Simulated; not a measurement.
Species: As2, charge 0, singlet. As2 (SMILES [As]#[As]).
B3LYP-D3(BJ)/def2-TZVP minimum from the program:
```
As
As 1 2.1041
```
Charge 0, spin multiplicity 1.

Property: atomisation energy (electronic, to ground-state atoms), in kJ/mol. UHF or UKS for unpaired electrons; spin-orbit terms are left out. Cores are frozen in correlated methods (noble-gas shells, and filled d and f shells in the p block). No relativity. CBS(X,Y): correlation extrapolated as X^-3, Hartree-Fock from the larger set (Q,5: extrapolated as (X+1)exp(-9√X)). A bracket is a step between two methods taken in the basis named. Double hybrids freeze cores in their MP2 part. The restricted determinant of As2 ([As]#[As], singlet) is unstable towards broken spin symmetry in at least one set run.

CCSD(T)/CBS(cc-pVQZ,cc-pV5Z) + [CCSDT(Q) - CCSD(T)]/cc-pV5Z + [CCSDTQ - CCSDT(Q)]/cc-pVDZ gives 377.6 kJ/mol.

Problem. What does PBE/def2-TZVPD give here, and how do the other levels compare?

Solution. PBE gives 414.5 kJ/mol, 36.9 kJ/mol above it. Differences of the others: r2SCAN/def2-TZVPD 3.0; PBE0/def2-TZVPD -13.7; wB97M-V/def2-TZVPD -18.1; B2PLYP/def2-TZVPD 8.4; CCSD(T)/CBS(cc-pVQZ,cc-pV5Z) -3.4 kJ/mol.
